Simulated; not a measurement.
CrCl porphine (C₂₀H₁₂ClCrN₄). Total charge 0; quartet. Geometry PBE-D4/def2-SVP, basis def2-TZVP.

```xyz
38

C    -1.859    3.858    0.369
C    -2.970    3.106    0.080
C    -2.517    1.745   -0.100
C    -3.351    0.667   -0.403
C    -2.935   -0.652   -0.592
C    -3.818   -1.751   -0.915
C    -3.033   -2.873   -1.010
C    -1.675   -2.456   -0.744
C    -0.571   -3.311   -0.741
C     0.750   -2.929   -0.498
C     1.878   -3.833   -0.510
C     2.990   -3.080   -0.222
C     2.535   -1.721   -0.035
C     3.368   -0.645    0.281
C     2.954    0.676    0.457
C     3.837    1.776    0.774
C     3.053    2.898    0.869
C     1.693    2.480    0.611
C     0.588    3.333    0.620
C    -0.731    2.954    0.363
N    -1.147    1.670    0.065
N     1.651    1.124    0.349
N     1.168   -1.643   -0.218
N    -1.630   -1.096   -0.503
H    -1.795    4.935    0.568
H    -4.013    3.434   -0.008
H    -4.426    0.876   -0.504
H    -4.902   -1.661   -1.051
H    -3.337   -3.901   -1.241
H    -0.758   -4.374   -0.949
H     1.815   -4.908   -0.717
H     4.034   -3.406   -0.143
H     4.440   -0.857    0.398
H     4.922    1.687    0.903
H     3.357    3.928    1.094
H     0.772    4.393    0.846
Cr   -0.022   -0.028    0.157
Cl   -0.316   -0.416    2.298
```

```json
{"run": "A", "HOMO (eV)": "-4.83", "LUMO (eV)": "-3.58"}
{"run": "B", "HOMO (eV)": "-4.71", "LUMO (eV)": "-3.20"}
{"run": "C", "HOMO (eV)": "-5.86", "LUMO (eV)": "-2.75"}
{"run": "D", "HOMO (eV)": "-4.76", "LUMO (eV)": "-3.29"}
{"run": "E", "HOMO (eV)": "-5.30", "LUMO (eV)": "-3.24"}
```

Single mean-field runs in def2-TZVP are fitted with def2-universal-jkfit.

HOMO and LUMO are taken over both spins.

The runs used LDA (SPW92), PBE, PBE0, r2SCAN, revPBE. Estimate which is which.

A LDA (SPW92) (0 % exact exchange); B revPBE (0 % exact exchange); C PBE0 (25 % exact exchange); D PBE (0 % exact exchange); E r2SCAN (0 % exact exchange). Exact exchange lowers occupied and raises empty levels; among semilocal functionals meta-GGAs tend to open the gap a little, and such runs are hard to tell apart. The gap grows from 1.25 eV (LDA (SPW92)) to 3.11 eV (PBE0).

Cost: 5 timed runs behind this (inputs of 38 atoms) took 11 to 21 s of wall time each (median 16 s), on one NVIDIA H100 GPU, with 2 threads of AMD EPYC 7R13. For example: PBE-D4/def2-TZVP single point, 16 s. Launch command: `dft run in.yaml --threads 2 --pin off --events-out ev --progress --plain --max-ram 32768MiB --backend cuda --devices 0, --max-vram 18GiB`. The hosts and some GPUs were shared, so the times are rough. The program was a development build.
